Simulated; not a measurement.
A set of 12 reactions (redistribution), with CCSD(T)/CBS values in kJ/mol:

| reaction | ΔE |
| --- | --- |
| `C[SiH](S)CF` + `B[SiH]([SiH3])Cl` → `B[SiH](C)S` + `FC[SiH]([SiH3])Cl` | 12.0 |
| `[SiH3]S[SiH2]Cl` + `O[CH]([SiH3])[SnH3]` → `OC([SiH3])[SiH2]Cl` + `[SiH3][S][SnH3]` | -23.2 |
| `O[SiH](O)S[SiH](O)F` + `[SiH3][SiH2][GeH3]` → `O[SiH](O)[SiH2][SiH3]` + `O[SiH](F)[S][GeH3]` | 60.0 |
| `C[CH](C)[Ga]([OH])[SH]` + `[F][Ge][O][SiH3]` → `[OH][Ga]([SH])[O][SiH3]` + `C[CH](C)[Ge][F]` | 56.4 |
| `BN[SiH](C)Cl` + `NC[CH2][GeH3]` → `C[SiH](Cl)[GeH3]` + `BNCCN` | 81.6 |
| `[OH][Ti]([OH])([OH])[SH]` + `C#[C][Zr]([OH])([OH])[F]` → `C#[C][Ti]([OH])([OH])[OH]` + `[OH][Zr]([OH])([F])[SH]` | -1.3 |
| `B[SiH2]CB[SiH3]` + `[SH][GeH2][Cl]` → `[SiH3][BH][GeH2][Cl]` + `B[SiH2]CS` | 176.6 |
| `NC([SiH3])[SiH2]O` + `CN([SiH2]Cl)[SiH](O)F` → `CN([SiH2]O)[SiH](O)F` + `NC([SiH3])[SiH2]Cl` | -8.3 |
| `CNB(C)N` + `[CH3][AlH][CH]=N` → `CNB(C)C` + `N=[CH][AlH][NH2]` | -17.2 |
| `[F][SnH2][Br]` + `C[Si](F)(Cl)[O][AlH2]` → `[Cl][SnH2][Br]` + `C[Si](F)(F)[O][AlH2]` | -87.8 |
| `[CH3][GeH]([CH3])[C]#N` + `[F][Al]([F])[Cl]` → `[CH3][GeH]([CH3])[Cl]` + `N#[C][Al]([F])[F]` | 45.3 |
| `C[SiH](O)[Si](O)(F)F` + `C[O][GeH2][OH]` → `CO[Si](O)(F)F` + `C[SiH](O)[GeH2][OH]` | -96.2 |

Isolated molecules relaxed with PBE0-D4/def2-TZVP; ΔE leaves out vibrations. CCSD(T)/CBS is the MP2 limit (def2-TZVPP, def2-QZVPP) plus CCSD(T) − MP2 in def2-TZVPP, frozen cores. This one scheme is used for every species. Functionals use def2-TZVPP. B3LYP here is the variant with VWN-RPA as its local correlation; programs differ in this. Elements past krypton have def2 core potentials. For Br, Ga, Ge, Sn, Ti, Zr outer-core shells are correlated without core-valence functions, which leaves a few kJ/mol of doubt a bond. Scalar relativity is left out up to krypton. Each species was taken in one conformer, which may not be the lowest. Close contacts that the SMILES don't draw, and that count in the energies: H···B 1.28 Å in `B[SiH2]CB[SiH3]`.

Give the mean, mean absolute and largest difference (level minus CCSD(T)/CBS, kJ/mol) for: r2SCAN-D4, ωB97X-V, B2PLYP, PBE, r2SCAN, B3LYP, MP2/def2-TZVPP, SCS-MP2/def2-TZVPP, CCSD(T)/def2-TZVPP, HF/def2-QZVPP, SCS-MP2/def2-QZVPP, HF/CBS(def2), MP2/CBS(def2), CCSD/CBS(def2). (An estimate is asked.)

The program gave:
```
             level   mean  mean absolute  largest
         r2SCAN-D4    3.5            5.6     32.9
           ωB97X-V   -0.2            3.3      8.4
            B2PLYP   -0.9            2.5     -8.6
               PBE    3.8            9.2     35.0
            r2SCAN    3.2            5.3     31.1
             B3LYP   -2.7            5.0    -20.4
    MP2/def2-TZVPP    2.7            3.6     20.5
SCS-MP2/def2-TZVPP   -1.0            3.0    -10.0
CCSD(T)/def2-TZVPP   -0.9            1.5     -5.6
     HF/def2-QZVPP  -13.3           15.5   -101.7
SCS-MP2/def2-QZVPP   -0.5            2.4     -9.0
      HF/CBS(def2)  -13.3           15.5   -101.6
     MP2/CBS(def2)    3.5            3.7     22.5
    CCSD/CBS(def2)   -2.5            2.9    -17.1
```

The largest T1 diagnostic in the set is 0.025, for `[OH][Ti]([OH])([OH])[SH]` (customary mark 0.02).

CCSD(T)/CBS is a level of theory with its own doubt, and the functionals carry their triple-zeta basis error, so these figures describe this set and don't rank the functionals.

Wall-clock times of runs on species here (4 to 15 atoms): PBE0-D4/def2-TZVPP single point (48 runs), 1.1 to 13 s each on 2 to 8 threads, plus one NVIDIA H100 GPU for 6 of the runs; r2SCAN-D4/def2-TZVPP single point (48 runs), 1.8 to 15 s each on 2 to 8 threads, plus one NVIDIA H100 GPU for 6 of the runs; CCSD(T)/def2-QZVPP single point (2 runs), 10 to 37 s each on 2 to 4 threads, plus one NVIDIA H100 GPU for one of the runs; MP2/def2-QZVPP single point (46 runs), 3 to 83 s each on 2 to 8 threads, plus one NVIDIA H100 GPU for 7 of the runs; PBE0-D4/def2-TZVP vibrational analysis (28 runs), 12 s to 6.1 min each on 2 to 8 threads; CCSD(T)/def2-TZVPP single point (48 runs), 3.5 s to 18 min each on 2 to 8 threads, plus one NVIDIA H100 GPU for 8 of the runs. They ran on various AMD EPYC, Arm Neoverse and Intel Xeon processors (where recorded). Some hosts and some GPUs were shared, and the program was a development build.
